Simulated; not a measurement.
```yaml
crystal:
  periodic: [false, false, false]
  atoms:
    - {symbol: Cu, position_ang: [-0.104243, -0.290617, -2.088928]}
    - {symbol: P, position_ang: [0.124561, -0.202195, 0.062550]}
    - {symbol: N, position_ang: [-1.393477, 0.042501, 0.784974]}
    - {symbol: C, position_ang: [-2.591105, -0.291100, 0.035137]}
    - {symbol: C, position_ang: [-1.589826, 0.195779, 2.213081]}
    - {symbol: N, position_ang: [0.943053, -1.565493, 0.656883]}
    - {symbol: C, position_ang: [1.020194, -2.749258, -0.177802]}
    - {symbol: C, position_ang: [1.219906, -1.783398, 2.062866]}
    - {symbol: N, position_ang: [1.020802, 1.045292, 0.854399]}
    - {symbol: C, position_ang: [0.479532, 2.391525, 0.709465]}
    - {symbol: C, position_ang: [2.460816, 1.025062, 0.625407]}
    - {symbol: H, position_ang: [-2.344610, -0.387295, -1.037401]}
    - {symbol: H, position_ang: [-3.044777, -1.244151, 0.371811]}
    - {symbol: H, position_ang: [-3.350099, 0.504831, 0.145887]}
    - {symbol: H, position_ang: [-2.367431, 0.956431, 2.411033]}
    - {symbol: H, position_ang: [-1.915149, -0.747815, 2.695007]}
    - {symbol: H, position_ang: [-0.657428, 0.532794, 2.687653]}
    - {symbol: H, position_ang: [2.035023, -3.185209, -0.138790]}
    - {symbol: H, position_ang: [0.805170, -2.477095, -1.225630]}
    - {symbol: H, position_ang: [0.299213, -3.532249, 0.130099]}
    - {symbol: H, position_ang: [1.227329, -0.822753, 2.597183]}
    - {symbol: H, position_ang: [2.214657, -2.249447, 2.187321]}
    - {symbol: H, position_ang: [0.474730, -2.451221, 2.539666]}
    - {symbol: H, position_ang: [0.959082, 3.057190, 1.446347]}
    - {symbol: H, position_ang: [0.661911, 2.815122, -0.300930]}
    - {symbol: H, position_ang: [-0.603201, 2.393501, 0.890017]}
    - {symbol: H, position_ang: [2.733753, 1.380810, -0.390485]}
    - {symbol: H, position_ang: [2.953221, 1.684572, 1.359293]}
    - {symbol: H, position_ang: [2.856734, 0.008772, 0.748535]}
    - {symbol: S, position_ang: [-0.523887, -0.427499, -4.185886]}
    - {symbol: C, position_ang: [-0.932082, 1.319650, -4.586882]}
    - {symbol: H, position_ang: [-1.750613, 1.710280, -3.961707]}
    - {symbol: H, position_ang: [-1.261912, 1.358578, -5.637046]}
    - {symbol: H, position_ang: [-0.059849, 1.984095, -4.483117]}
basis:
  gaussian: {orbitals: def2-TZVP}
magnetization: {spin_polarized: true, initial_magnetization: 2}
hamiltonian: {xc: pbe0, dispersion: d4}
scf: {omitted_lower_state_checks: [starts]}
output: {orbitals: {seedname: orbitals}}
```

```sh
$ dft run in.yaml --threads 6 --pin off --events-out ev --progress --plain --max-ram 7833MiB
```

Does this run fit into the memory that it is given?

No. It has 555 basis functions, and the program plans for 11 GiB where 8 GiB are given.

Time and hardware: the PBE0-D4/def2-TZVP single point behind this (34 atoms in its input) lasted 13 s of wall time on 6 threads of Intel Xeon at 2.7 GHz. The host was shared, and the program was a development build.
